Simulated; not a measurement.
Born–Oppenheimer molecular dynamics of BFH4O2 (8 atoms, charge 0, multiplicity 1). It starts at the highest image of a converged band. Of that band: The profile has 2 maxima (images 6, 9) with wells between them (image 7): this band takes more than one step, which may be the mechanism or a detour left from its start path. Neighbouring images differ by up to 1.5 eV, so the band resolves the path poorly. A vibrational analysis at the climbing image gives one clearly imaginary mode, 1508i cm⁻¹: a first-order saddle point.

Level of theory: RKS B3LYP-D4/6-31G* in the program.

* ensemble: NVE (velocity Verlet)
* time step: 0.5 fs
* steps asked: 200
* starting velocities drawn for: 100 K
* seed: 4455

Frames 2.5 fs apart, positions in Å.

Velocities at 10 fs (Å/ps):

```
B 1.87 -0.51 -0.31
O -1.45 -0.08 -0.48
H -5.66 -2.61 -2.95
O 0.84 -0.16 -0.99
H -0.56 -1.86 -3.41
F 0.04 0.11 1.82
H 1.55 -0.40 -6.95
H -6.49 12.02 5.59
```

```xyz
8
Properties=species:S:1:pos:R:3 time_fs=10 energy_less_start_eV=0.052 T=34
B -0.056 0.153 -0.026
O 0.054 -0.096 1.585
H -0.873 -0.320 1.809
O 0.878 -0.510 -0.775
H 1.705 -0.555 -0.283
F -1.355 0.057 -0.361
H 0.251 1.507 0.179
H 0.147 1.094 1.123
8
Properties=species:S:1:pos:R:3 time_fs=12.5 energy_less_start_eV=0.057 T=27
B -0.051 0.150 -0.025
O 0.050 -0.096 1.582
H -0.878 -0.322 1.807
O 0.880 -0.510 -0.777
H 1.712 -0.563 -0.291
F -1.355 0.057 -0.357
H 0.253 1.507 0.168
H 0.130 1.116 1.133
8
Properties=species:S:1:pos:R:3 time_fs=15 energy_less_start_eV=0.042 T=46
B -0.047 0.146 -0.018
O 0.045 -0.095 1.577
H -0.869 -0.317 1.815
O 0.882 -0.509 -0.780
H 1.728 -0.577 -0.304
F -1.355 0.058 -0.354
H 0.251 1.510 0.173
H 0.114 1.120 1.127
8
Properties=species:S:1:pos:R:3 time_fs=17.5 energy_less_start_eV=0.011 T=86
B -0.045 0.140 -0.007
O 0.041 -0.092 1.569
H -0.867 -0.313 1.837
O 0.885 -0.509 -0.782
H 1.734 -0.594 -0.328
F -1.355 0.059 -0.352
H 0.245 1.516 0.194
H 0.106 1.114 1.104
8
Properties=species:S:1:pos:R:3 time_fs=20 energy_less_start_eV=-0.023 T=130
B -0.045 0.131 0.007
O 0.037 -0.089 1.560
H -0.868 -0.310 1.864
O 0.888 -0.506 -0.783
H 1.741 -0.612 -0.352
F -1.355 0.060 -0.351
H 0.236 1.530 0.223
H 0.109 1.120 1.064
8
Properties=species:S:1:pos:R:3 time_fs=22.5 energy_less_start_eV=-0.143 T=285
B -0.048 0.115 0.025
O 0.034 -0.089 1.551
H -0.854 -0.304 1.886
O 0.889 -0.503 -0.784
H 1.756 -0.632 -0.368
F -1.353 0.062 -0.351
H 0.230 1.559 0.245
H 0.127 1.171 1.011
8
Properties=species:S:1:pos:R:3 time_fs=25 energy_less_start_eV=-0.473 T=711
B -0.055 0.089 0.049
O 0.032 -0.092 1.540
H -0.837 -0.301 1.901
O 0.889 -0.496 -0.784
H 1.758 -0.649 -0.378
F -1.350 0.065 -0.353
H 0.233 1.623 0.243
H 0.160 1.294 0.942
8
Properties=species:S:1:pos:R:3 time_fs=27.5 energy_less_start_eV=-1.064 T=1471
B -0.066 0.049 0.081
O 0.032 -0.099 1.528
H -0.835 -0.304 1.913
O 0.887 -0.485 -0.782
H 1.744 -0.662 -0.380
F -1.346 0.069 -0.356
H 0.251 1.754 0.187
H 0.205 1.480 0.875
8
Properties=species:S:1:pos:R:3 time_fs=30 energy_less_start_eV=-1.691 T=2280
B -0.080 -0.008 0.119
O 0.033 -0.109 1.512
H -0.833 -0.303 1.912
O 0.883 -0.470 -0.778
H 1.733 -0.674 -0.366
F -1.340 0.075 -0.360
H 0.283 1.946 0.089
H 0.260 1.717 0.815
8
Properties=species:S:1:pos:R:3 time_fs=32.5 energy_less_start_eV=-2.091 T=2795
B -0.096 -0.079 0.158
O 0.036 -0.120 1.495
H -0.821 -0.288 1.902
O 0.875 -0.451 -0.771
H 1.718 -0.684 -0.341
F -1.332 0.082 -0.364
H 0.322 2.166 0.005
H 0.323 1.997 0.723
8
Properties=species:S:1:pos:R:3 time_fs=35 energy_less_start_eV=-2.198 T=2933
B -0.113 -0.158 0.184
O 0.042 -0.133 1.481
H -0.818 -0.259 1.901
O 0.867 -0.430 -0.760
H 1.690 -0.689 -0.320
F -1.324 0.089 -0.369
H 0.364 2.405 -0.088
H 0.389 2.294 0.635
8
Properties=species:S:1:pos:R:3 time_fs=37.5 energy_less_start_eV=-2.184 T=2915
B -0.133 -0.237 0.188
O 0.049 -0.147 1.476
H -0.818 -0.214 1.918
O 0.857 -0.408 -0.745
H 1.665 -0.691 -0.302
F -1.315 0.096 -0.372
H 0.408 2.654 -0.196
H 0.457 2.596 0.561
```

Of the whole run (100 fs, mean temperature of the second half 2592 K): The conserved energy stayed within 0.15 meV per atom of its start (net change -0.037 meV per atom), so the integration is sound. The kinetic energy rose, since the run started high on the potential surface and went downhill. It ends in pieces (BFH2O2 + H2), so much of that is their flight and rotation, not heat. A run of 0.1 ps of so small a system gives no equilibrium averages. The orbitals stay closed-shell, which can raise the energy where a bond breaks towards radicals; this wasn't checked here.

Time of the run: 7.4 min on 1 thread of Intel(R) Xeon(R) Platinum 8259CL CPU @ 2.50GHz (Skylake/Cascade Lake) (shared host), peak memory 0.14 GiB.
